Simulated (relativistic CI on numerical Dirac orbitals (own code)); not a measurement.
**Inner-shell lines of Ce XLIII**

Computed by Dirac-Coulomb-Breit CI, separate exchange-only KLI orbitals for each configuration, model QED (radiative potential, 1s self-energy scaled to tabulated hydrogen-like ionisation energies), valence Slater integrals scaled by 0.9 (own radial code, finite nucleus).

Configurations in the expansion (outside the closed core 1s2 2s2): 2p6.3s2.3p4, 2p5.3s2.3p4.3d, 2p5.3s2.3p4.4s, 2p5.3s2.3p4.4d, 2p5.3s.3p5.3d, 2p5.3s.3p5.4d, 2p5.3s.3p5.4s. Levels of other configurations are missing.

The table holds the strongest lines. The upper levels have an inner-shell vacancy. Auger decay, open to those above the ionisation limit, is not computed, and radiative decays to configurations outside the model are missing too. Absolute energies can be off by a few tenths of a per cent, and at this charge the scaling can make term splittings too narrow, so close lines can change order. LS names give the leading component, which can be well under half, for lower levels too. Brackets number the levels in order of energy.

```
E (eV)                       Upper                 Lower   A (s⁻¹)  gA (s⁻¹)
5162.0   2p5.3s2.3p4.3d 3D°_3 [32]  2p6.3s2.3p4 3P_2 [1]  1.72e+14  1.20e+15
5172.3   2p5.3s2.3p4.3d 1F°_3 [89]  2p6.3s2.3p4 1D_2 [4]  4.21e+14  2.95e+15
5174.2   2p5.3s2.3p4.3d 3D°_2 [86]  2p6.3s2.3p4 3P_1 [3]  5.97e+14  2.98e+15
5174.6   2p5.3s2.3p4.3d 3D°_3 [38]  2p6.3s2.3p4 3P_2 [1]  4.06e+14  2.84e+15
5176.3   2p5.3s2.3p4.3d 1P°_1 [43]  2p6.3s2.3p4 1S_0 [2]  6.64e+14  1.99e+15
5179.8   2p5.3s2.3p4.3d 3P°_2 [40]  2p6.3s2.3p4 3P_2 [1]  6.53e+14  3.27e+15
5180.8   2p5.3s2.3p4.3d 3P°_1 [41]  2p6.3s2.3p4 3P_2 [1]  6.79e+14  2.04e+15
5182.1  2p5.3s2.3p4.3d 3D°_1 [143]  2p6.3s2.3p4 3P_0 [5]  8.38e+14  2.51e+15
5182.6   2p5.3s2.3p4.3d 1D°_2 [94]  2p6.3s2.3p4 1D_2 [4]  4.54e+14  2.27e+15
5183.1   2p5.3s2.3p4.3d 3P°_1 [91]  2p6.3s2.3p4 3P_1 [3]  6.75e+14  2.02e+15
5183.6   2p5.3s2.3p4.3d 3D°_2 [95]  2p6.3s2.3p4 1D_2 [4]  3.24e+14  1.62e+15
5187.1   2p5.3s2.3p4.3d 1F°_3 [97]  2p6.3s2.3p4 1D_2 [4]  3.89e+14  2.72e+15
5192.6   2p5.3s2.3p4.3d 3D°_3 [44]  2p6.3s2.3p4 3P_2 [1]  2.13e+14  1.49e+15
5587.8  2p5.3s2.3p4.3d 3F°_2 [197]  2p6.3s2.3p4 3P_2 [1]  3.01e+14  1.50e+15
5590.8  2p5.3s2.3p4.3d 1F°_3 [225]  2p6.3s2.3p4 1D_2 [4]  4.23e+14  2.96e+15
5591.1  2p5.3s2.3p4.3d 3D°_1 [198]  2p6.3s2.3p4 3P_2 [1]  4.55e+14  1.36e+15
5592.6  2p5.3s2.3p4.3d 3D°_1 [205]  2p6.3s2.3p4 1S_0 [2]  4.28e+14  1.28e+15
5593.3  2p5.3s2.3p4.3d 3D°_3 [199]  2p6.3s2.3p4 3P_2 [1]  4.42e+14  3.09e+15
5603.8  2p5.3s2.3p4.3d 3D°_1 [254]  2p6.3s2.3p4 3P_0 [5]  4.83e+14  1.45e+15
6579.4  2p5.3s2.3p4.4d 3D°_3 [341]  2p6.3s2.3p4 3P_2 [1]  1.73e+14  1.21e+15
```

Timing: the run behind this needed 1.4 s on one thread (processor not recorded).
